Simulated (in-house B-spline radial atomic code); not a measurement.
**Binding energies in Es VII (Es6+)**

NIST's tabulated ground configuration is [Rn] 5f7; each binding energy is the energy of the ion with one electron taken from that subshell, relaxed, less that of the parent. Level of theory: Dirac-Hartree-Fock, average of configuration, Fermi nucleus of rms radius 5.85048 fm; calculated with a radial B-spline atomic code at the basis-set limit. Energies include first-order Breit, QED and recoil terms.

```json
{"subshell": "1s", "X-ray name": "K", "binding energy (eV)": "138490", "-ε (eV)": "139556.7", "relaxation (eV)": "110.3"}
{"subshell": "2s", "X-ray name": "L1", "binding energy (eV)": "26891.6", "-ε (eV)": "27095.3", "relaxation (eV)": "65.2"}
{"subshell": "2p1/2", "X-ray name": "L2", "binding energy (eV)": "25963.5", "-ε (eV)": "26175.2", "relaxation (eV)": "71.7"}
{"subshell": "3s", "X-ray name": "M1", "binding energy (eV)": "7089.6", "-ε (eV)": "7156.3", "relaxation (eV)": "36.6"}
{"subshell": "3p1/2", "X-ray name": "M2", "binding energy (eV)": "6667.6", "-ε (eV)": "6735.6", "relaxation (eV)": "38.5"}
{"subshell": "3p3/2", "X-ray name": "M3", "binding energy (eV)": "5370.3", "-ε (eV)": "5419.6", "relaxation (eV)": "34.2"}
{"subshell": "3d3/2", "X-ray name": "M4", "binding energy (eV)": "4719.9", "-ε (eV)": "4769.0", "relaxation (eV)": "38.2"}
{"subshell": "3d5/2", "X-ray name": "M5", "binding energy (eV)": "4471.6", "-ε (eV)": "4516.0", "relaxation (eV)": "36.9"}
{"subshell": "4s", "X-ray name": "N1", "binding energy (eV)": "1989.2", "-ε (eV)": "2013.7", "relaxation (eV)": "16.8"}
{"subshell": "4p1/2", "X-ray name": "N2", "binding energy (eV)": "1794", "-ε (eV)": "1818.3", "relaxation (eV)": "17.1"}
{"subshell": "4p3/2", "X-ray name": "N3", "binding energy (eV)": "1440.3", "-ε (eV)": "1458.4", "relaxation (eV)": "14.9"}
{"subshell": "4d3/2", "X-ray name": "N4", "binding energy (eV)": "1133.4", "-ε (eV)": "1150.6", "relaxation (eV)": "15.4"}
{"subshell": "4d5/2", "X-ray name": "N5", "binding energy (eV)": "1070.3", "-ε (eV)": "1086.0", "relaxation (eV)": "14.7"}
{"subshell": "5s", "X-ray name": "O1", "binding energy (eV)": "537.6", "-ε (eV)": "545.9", "relaxation (eV)": "6.3"}
{"subshell": "5p1/2", "X-ray name": "O2", "binding energy (eV)": "455.6", "-ε (eV)": "463.3", "relaxation (eV)": "6.1"}
{"subshell": "5p3/2", "X-ray name": "O3", "binding energy (eV)": "365.4", "-ε (eV)": "371.0", "relaxation (eV)": "4.9"}
{"subshell": "5d3/2", "X-ray name": "O4", "binding energy (eV)": "242", "-ε (eV)": "246.5", "relaxation (eV)": "4.3"}
{"subshell": "5d5/2", "X-ray name": "O5", "binding energy (eV)": "228.3", "-ε (eV)": "232.3", "relaxation (eV)": "4.0"}
{"subshell": "6s", "X-ray name": "P1", "binding energy (eV)": "147.5", "-ε (eV)": "148.9", "relaxation (eV)": "1.0"}
{"subshell": "6p1/2", "X-ray name": "P2", "binding energy (eV)": "118.1", "-ε (eV)": "119.4", "relaxation (eV)": "0.9"}
{"subshell": "6p3/2", "X-ray name": "P3", "binding energy (eV)": "99.3", "-ε (eV)": "100.00", "relaxation (eV)": "0.61"}
{"subshell": "5f", "X-ray name": "-", "binding energy (eV)": "93.55", "-ε (eV)": "95.76", "relaxation (eV)": "2.40"}
```

Relaxation = -ε minus the binding energy without Breit, QED and recoil terms.

Emission lines follow as differences of binding energies, with λ = 12398.42 eV·Å / E:

```json
{"line": "K-L2", "holes": "1s → 2p1/2", "energy (eV)": "112526.8", "wavelength (Å)": "0.11018"}
{"line": "K-M3", "holes": "1s → 3p3/2", "energy (eV)": "133120.0", "wavelength (Å)": "0.093137"}
{"line": "L2-M4", "holes": "2p1/2 → 3d3/2", "energy (eV)": "21243.6", "wavelength (Å)": "0.58363"}
{"line": "L1-M3", "holes": "2s → 3p3/2", "energy (eV)": "21521.3", "wavelength (Å)": "0.5761"}
{"line": "L2-N4", "holes": "2p1/2 → 4d3/2", "energy (eV)": "24830.1", "wavelength (Å)": "0.49933"}
```

What does it cost to remove both a 5f and a 6s electron?

259.52 eV, which is 18.49 eV more than the two single binding energies together.

What does it cost to remove both a 3s and a 5d3/2 electron?

7360.4 eV, which is 28.7 eV more than the two single binding energies together.

What does it cost to remove both a 2s and a 3p1/2 electron?

33724 eV, which is 165.2 eV more than the two single binding energies together.

Timing: 39 timed runs behind this took 0.95 to 1.9 s of wall time each (median 1 s), on one thread (processor not recorded).
